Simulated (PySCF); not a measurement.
From one molecule to another.

First species: C₇H₁₁NSi₂.
InChI=1S/C7H11NSi2/c8-5-6-1-2-7(6)10-4-3-9/h6-7H,1-2,10H2,9H3/t6-,7-/m0/s1

Second species: C7H11NSi2.
Z-matrix (Å and degrees, GFN2-xTB geometry), rows numbered from 1:
```
C 
C   1  1.3862
C   2  1.3836  1  118.55
C   3  1.3926  2  119.45  1    -0.01
Si  4  1.8892  3  122.37  2  -179.55
C   5  1.9250  4  111.69  3    48.97
Si  6  1.9177  5   92.20  4  -107.02
C   7  1.9180  6   87.74  5    -5.53
N   4  1.3303  3  121.53  2     0.11
C   9  1.3200  4  118.94  3    -0.11
H   1  1.0795  2  121.24  3   179.85
H   2  1.0815  1  120.56  3  -179.95
H   3  1.0801  2  121.04  1  -179.93
H   5  1.4618  4  109.53  3  -179.04
H   6  1.0864  5  113.27  4   136.35
H   6  1.0869  5  115.78  4    12.98
H   7  1.4641  6  115.45  5  -122.48
H   7  1.4672  6  113.67  5   109.90
H   8  1.0869  5  115.86  4   -13.48
H   8  1.0865  5  113.09  4  -136.80
H  10  1.0835  1  120.97  2  -179.96
```

Levels: PBE0/pcSseg-1 for dipole moment, HOMO energy, LUMO energy and HOMO–LUMO gap; GFN2-xTB for rotational constant A and rotational constant C. Geometries: GFN2-xTB. Each structure is a single optimised conformer of the isolated species, non-relativistic unless stated; the electronic structure was computed with PySCF and density fitting.

The conformers computed, where there is a choice (atom-mapped SMILES and torsion angles):
- `[N:1]#[C:2][C@@H:3]1[CH2:4][CH2:5][C@@H:6]1[SiH2:7][C:8]#[C:9][SiH3:10]`: C5–C6–Si7–C8 66°
- `[cH:1]1[cH:2][cH:3][c:4]([SiH:5]2[CH2:6][SiH2:7][CH2:8]2)[n:9][cH:10]1`: C3–C4–Si5–C6 49°

(1) Which of the two has the higher HOMO–LUMO gap, and by how much?

(2) Which has the higher rotational constant A?

(3) Which has the higher rotational constant C?

(4) Which has the higher HOMO energy?

(5) Which of the two has the higher dipole moment, and by how much?

(6) Which has the higher LUMO energy?

## Answers

(1) The first: 7.44 eV against 6.00 eV, a difference of 1.44 eV.

(2) The second: 2.464 GHz against 2.404 GHz, a difference of 0.060 GHz.

(3) The second: 0.504 GHz against 0.338 GHz, a difference of 0.166 GHz.

(4) The second: -7.04 eV against -8.08 eV, a difference of 1.04 eV.

(5) The first: 4.26 D against 1.99 D, a difference of 2.27 D.

(6) The first: -0.64 eV against -1.04 eV, a difference of 0.40 eV.

On the first: The dipole matches unit charges of opposite sign 0.89 Å apart (1 e·Å = 4.8032 D). A dipole of 4.26 D is allowed in C1, and pure rotational transitions are dipole-allowed.

On the second: In atomic units the dipole is 0.78 e·bohr (1 au = 2.5417 D).

Run times: of two timed runs behind this (PBE0/pcSseg-1 NMR shielding; inputs of 21 atoms), the shorter took 36 s of wall time and the longer 86 s, on one thread of AMD EPYC 9R45 or Arm Neoverse V2. The hosts were shared, so the times are rough.
